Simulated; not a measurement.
Spin states of [trisilylamine]+, started from a rough parent molecule geometry. Each multiplicity (2, 4) was relaxed separately from this start (or a copy with other small noise):

```xyz
13

Si     0.2844     1.6603     0.4533
N      0.0343     0.0715    -0.1335
Si    -1.5374    -0.5243    -0.4586
Si     1.3208    -1.1170    -0.0387
H     -0.6576     2.5523    -0.1792
H      0.0861     1.6948     1.9268
H      1.6254     2.0413     0.1235
H     -2.3170     0.6137    -1.0372
H     -1.5296    -1.6114    -1.4052
H     -2.2876    -0.9959     0.8047
H      1.3538    -1.7711     1.3196
H      1.0460    -2.1687    -1.0347
H      2.5784    -0.4455    -0.3409
```

Charge 1. Energies are electronic, without zero-point terms. Only these multiplicities were tried. The multiplicity alone is fixed; the spatial state is the one that the search reached.

Results with PBE0/def2-TZVP (unrestricted):

| state | ΔE (kcal/mol) | <S²> | point group | bonding | Hessian |
|---|---|---|---|---|---|
| doublet | 0.0 | 0.76 | C3h | same bonds | minimum |
| quartet | 92.7 | 3.76 | Cs | complex of H8NSi3 + H (closest contact H···H 2.6 Å, total charge +1) | minimum of the loosely bound pieces |

- doublet: Bond lengths (Å): Si1–N2 1.811, Si1–H5 1.475, Si1–H6 1.482, Si1–H7 1.482, N2–Si3 1.811, N2–Si4 1.811, Si3–H8 1.482, Si3–H9 1.475 (the first ones only); angles (°): N2–Si1–H5 106.8, N2–Si1–H6 103.6, N2–Si1–H7 103.5, H5–Si1–H6 114.6, H5–Si1–H7 114.5, H6–Si1–H7 112.3, Si1–N2–Si3 120.0, Si1–N2–Si4 120.0 (the first ones only).
- quartet: Distances (Å): Si1–N2 1.813, Si1–H5 1.475, Si1–H6 1.482, Si1–H7 1.482, N2–Si3 1.823, N2–Si4 1.811, Si3–H8 1.490, Si3–H10 1.490 (the first ones only); angles (°): N2–Si1–H5 107.0, N2–Si1–H6 103.5, N2–Si1–H7 103.6, H5–Si1–H6 114.4, H5–Si1–H7 114.5, H6–Si1–H7 112.5, Si1–N2–Si3 120.3, Si1–N2–Si4 120.4 (the first ones only); closest contact between the pieces: H8···H9 2.57.

quartet: Which piece holds the charge and spin is not read from the run.
quartet: Distances between the pieces and their soft modes are only loosely converged.
